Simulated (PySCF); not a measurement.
## Highest orbital energy against ionisation energy along the halogens

Calculated with PySCF 2.14, no spin-orbit coupling. Each cell gives −ε(HOMO) / ΔSCF in eV; NIST values include spin-orbit coupling, (s) semi-empirical, (t) theoretical.

```json
{"species": "F+ (x2c-TZVPPall, spin-free X2C)", "UHF": "35.644 / 33.395", "LDA": "26.149 / 35.245", "PBE": "26.432 / 35.408", "PBE0": "29.016 / 35.243", "r2SCAN": "27.020 / 35.102", "NIST (lowest levels)": "34.971"}
{"species": "Cl+ (x2c-TZVPPall, spin-free X2C)", "UHF": "23.641 / 22.573", "LDA": "18.348 / 23.969", "PBE": "18.373 / 23.849", "PBE0": "19.952 / 23.836", "r2SCAN": "18.715 / 23.792", "NIST (lowest levels)": "23.814"}
{"species": "Br+ (x2c-TZVPPall, spin-free X2C)", "UHF": "21.099 / 20.252", "LDA": "16.624 / 21.660", "PBE": "16.514 / 21.385", "PBE0": "17.921 / 21.396", "r2SCAN": "16.889 / 21.467", "NIST (lowest levels)": "21.591"}
{"species": "I+ (x2c-TZVPPall, spin-free X2C)", "UHF": "18.420 / 17.718", "LDA": "14.786 / 19.096", "PBE": "14.599 / 18.760", "PBE0": "15.807 / 18.773", "r2SCAN": "14.916 / 18.797", "NIST (lowest levels)": "19.131"}
{"species": "At+ (x2c-TZVPPall, spin-free X2C)", "UHF": "17.320 / 16.673", "LDA": "13.990 / 18.106", "PBE": "13.778 / 17.760", "PBE0": "14.911 / 17.761", "r2SCAN": "14.026 / 17.700", "NIST (lowest levels)": "17.88 ± 0.02 (s)"}
```

Question: How far is −ε(HOMO) from ΔSCF on average for each method, and why?

Answer: UHF 1.10 eV; LDA -5.64 eV; PBE -5.49 eV; PBE0 -3.88 eV; r2SCAN -5.06 eV. Hartree-Fock orbital energies lack relaxation and so exceed the ΔSCF value; semilocal functionals have convex E(N) from self-interaction, so their HOMO lies far too high; exact exchange moves hybrids part of the way back.
